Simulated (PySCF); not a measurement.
Family: inverted singlet-triplet and singlet-fission chromophores. All species are isolated molecules in the gas phase. Each species was relaxed from one start; no search for lower structures was made at this level. Strings in code marks are SMILES.

The brightest of the four lowest singlets (TDA) from two functionals at the same geometries (PBE-D3(BJ)/def2-SVP), both in PySCF: PBE-D3(BJ)/def2-SVP and B3LYP-D3(BJ)/def2-SVP. B3LYP has the VWN-RPA correlation part, as in Gaussian. Excitations are Tamm–Dancoff values on a coarser integration grid. The basis has no diffuse functions, so Rydberg states are missing or too high.

```tsv
species	PBE-D3(BJ)/def2-SVP (eV)
pentalene `C1=CC2=CC=CC2=C1`	3.79
calicene `C1=CC(=C2C=C2)C=C1`	5.22
sesquifulvalene `C1=CC=CC(=C2C=CC=C2)C=C1`	3.91
```

Task: What does B3LYP-D3(BJ)/def2-SVP give for each?

Result: 
- pentalene `C1=CC2=CC=CC2=C1`: 3.94
- calicene `C1=CC(=C2C=C2)C=C1`: 5.31
- sesquifulvalene `C1=CC=CC(=C2C=CC=C2)C=C1`: 3.90
Over these rows, drawn at random from the members with no instability flagged (it was tested for open shells, ions and some series alone), PBE minus B3LYP-D3(BJ): mean -0.08 eV, from -0.15 eV to +0.01 eV.
